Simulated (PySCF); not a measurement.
Bonds: B1-As2, As2-C3, As2-C4, As2-C5. B1 carries H15, H16, H17; C3 carries H6, H7, H8; C4 carries H9, H10, H11; C5 carries H12, H13, H14.

Geometry: PBE0-D3(BJ)/def2-SVP; GIAO absolute shieldings from PySCF 2.14.0 with density-fitted response routines, gas phase, non-relativistic, averaged over equivalent atoms.

At PBE0/pcSseg-1 (169 basis functions, 29 s wall time on 1 thread of an Arm Neoverse V1, shared host):
```tsv
atoms	σ (ppm)
B1	144.1
As2	1295.9
C3/C4/C5	172.0
H6/H7/H8/H9/H10/H11/H12/H13/H14	30.26
H15/H16/H17	30.30
```

Question: Estimate the result of repeating the calculation with KT2/pcSseg-1.

Answer: 
```
                          atoms  σ at KT2/pcSseg-1  change
                             B1              143.1    -1.0
                            As2             1288.8    -7.1
                       C3/C4/C5              169.8    -2.2
H6/H7/H8/H9/H10/H11/H12/H13/H14              30.16   -0.10
                    H15/H16/H17              30.13   -0.17
```

The largest change is at As2 (arsenic bonded to 3 C, B). Cost: 169 basis functions, 29 s wall time on 1 thread of an Arm Neoverse V1, shared host.

Relativistic effects, spin–orbit coupling among them, are left out; they matter for As and for the light atoms bonded to it.
